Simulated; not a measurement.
Q: Am, 95 electrons, occupied as [Rn] 5f7 7s2 (the NIST ground configuration). Method: Dirac Kohn-Sham, PBE, spin-unpolarised, spherical densities, point nucleus; open shells are shared between the two j in proportion to 2j + 1; computed with a radial shooting solver on a logarithmic mesh with Libxc functionals.

Spin-orbit splittings of the eigenvalues, e(l+1/2) - e(l-1/2), with zeta = 2 splitting/(2l+1) and mean radii in bohr:

shell  occ.  splitting (eV)  zeta (eV)  <r> j=l-1/2  <r> j=l+1/2
2p        6            4499       2999      0.04332      0.05398
3p        6            1046      697.0       0.1314       0.1505
3d       10           208.0      83.20       0.1295       0.1351
4p        6           277.0      184.7       0.3015       0.3388
4d       10           50.34      20.14       0.3342       0.3451
4f       14           13.48      3.852       0.3313       0.3367
5p        6               ?          ?       0.6495       0.7292
5d       10           10.12      4.049       0.8091       0.8371
5f        7           1.152     0.3291        1.339        1.407
6p        6           10.59      7.059        1.558        1.825

Estimate the 5p splitting.

A: 68.07 eV (zeta = 45.38 eV).

The run behind this took 0.25 s (wall time) on one thread (processor not recorded).
